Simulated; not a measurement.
Results of a calculation; reference values are marked as such.
Task: The mean radii <r> (bohr) of the occupied orbitals of an atom or ion are listed with their occupations. Level of theory: Dirac Kohn-Sham, PBE, spin-unpolarised, spherical densities, point nucleus (a radial shooting solver on a logarithmic mesh with Libxc functionals).

| orbital | occ. | <r> |
|---|---|---|
| 1s1/2 | 2 | 0.01471 |

Name the element and its charge. Open shells, if any, are shared by 2j + 1.

Result: Z = 87, francium, charge +85: Fr85+ in [He]. The 1s radius gives Z: for a bare nucleus <r> = (2 gamma + 1)/(2Z) with gamma = sqrt(1 - (Z/c)^2), 0.01463 bohr for Z = 87, and screening makes it slightly larger (0.01471 here). The occupations add up to 2, and the charge is Z minus that.

Cost: the run behind this needed 0.02 s on one thread (processor not recorded).
